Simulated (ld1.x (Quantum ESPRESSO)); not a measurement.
# Configuration tests for nobelium (No) (ultrasoft)

```json
{
 "Element": "nobelium (No)",
 "Generator": "ld1.x (Quantum ESPRESSO) 7.5",
 "Type": "ultrasoft",
 "Functional": "LDA (PZ)",
 "Relativity": "scalar-relativistic",
 "Frozen core": "[Xe] 4f14 5d10 5f13",
 "Valence charge": "11",
 "Reference configuration": "6s2 6p6 6d1 7s1.75 7p0.25",
 "Partial waves": "6s (bound): rcut 1.55, rcutus 2.10 bohr; 7s (bound): rcut 1.55, rcutus 2.10 bohr; 6p (bound): rcut 2.00, rcutus 2.25 bohr; 7p (bound): rcut 2.00, rcutus 2.25 bohr; 6d (bound): rcut 2.10, rcutus 2.90 bohr; 6d channel at 1.85 Ry: rcut 2.10, rcutus 2.90 bohr",
 "Local potential": "all-electron potential smoothed inside 1.70 bohr (lloc = -1)",
 "Core correction": "a·sin(br)/r model core inside 2.15 bohr",
 "Augmentation charge": "built from norm-conserving waves at rcut, not smoothed further"
}
```

Energies are relative to the spin-unpolarised reference configuration 6s2 6p6 6d1 7s1.75 7p0.25; without spin polarisation the order of configurations can differ from experiment. Not all tests gave a result: test run stopped at test 7 of 9 (negative rho).

Its overlap operator is not positive definite in a basis up to 400 Ry (lowest eigenvalue d -0.30), so the file is unfit for use: the generalised eigenproblem breaks down once the basis is large enough, and its test numbers describe a broken file.

```tsv
valence configuration	charge	ΔE all-electron (eV)	error AE − PS (meV)
6s2 6p6 6d1 7s2 7p0	0	-1.035	-145
6s2 6p6 6d1 7s1 7p0	+1	7.078	+769
6s2 6p6 6d1 7s0 7p0	+2	21.401	+2224
6s2 6p6 6d0 7s2 7p1	0	-0.188	-1085
6s2 6p6 6d0 7s0 7p0	+3	40.698	+2011
6s2 6p6 6d0 7s2 7p0	+1	3.798	-901
```

A Bessel basis up to 400 Ry misses an occupied level by 1.12 Ry, so cutoffs and ghosts were not judged.  The potential misses its own reference levels by up to 1.3 eV, so it is not fit for use.

Cost: the calculation behind this took 4.2 s (wall time) on one thread (processor not recorded).
